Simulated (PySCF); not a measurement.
PySCF was given this input:
```python
from pyscf import gto, scf, dft

mol = gto.M(
    atom='''
C    -1.88086609   -0.24439940    0.19810488
Si   -0.03103582    0.22941078    0.24173562
Cl    0.94280005   -0.93243123   -1.17927851
Cl   -0.31054700    2.07327251   -1.15476151
Cl    0.45531735   -1.18432133    2.03091734
H    -2.02275001   -1.28867211    0.46708769
H    -2.44430575    0.35993545    0.90406427
H    -2.30194304   -0.07745725   -0.79099435
''',
    basis='6-31g*',
    charge=-1,
    spin=1,
    verbose=4,
)

mf = dft.UKS(mol)
mf.xc = 'r2scan'
mf = mf.density_fit(auxbasis='def2-universal-jkfit')
mf.kernel()
mf.analyze()
```

**Question.** What is the computed total energy (PySCF with DF-R2SCAN/6-31G*)?

**Answer.** -1709.9708 Eh

**Question.** What is the computed <S^2> (DF-R2SCAN/6-31G*)?

**Answer.** 0.753

**Question.** Give the number of basis functions at the level DF-R2SCAN/6-31G*.

**Answer.** 92

**Question.** Give the nuclear repulsion energy at the level DF-R2SCAN/6-31G*.

**Answer.** 412.1299 Eh

**Question.** What is the computed HOMO energy (DF-R2SCAN/6-31G*)?

**Answer.** -0.16 eV

These values belong to the state on which the SCF converged, which isn't shown to be the lowest.

**Question.** Roughly what does it cost on one core?

**Answer.** around 22 core-seconds (rough).
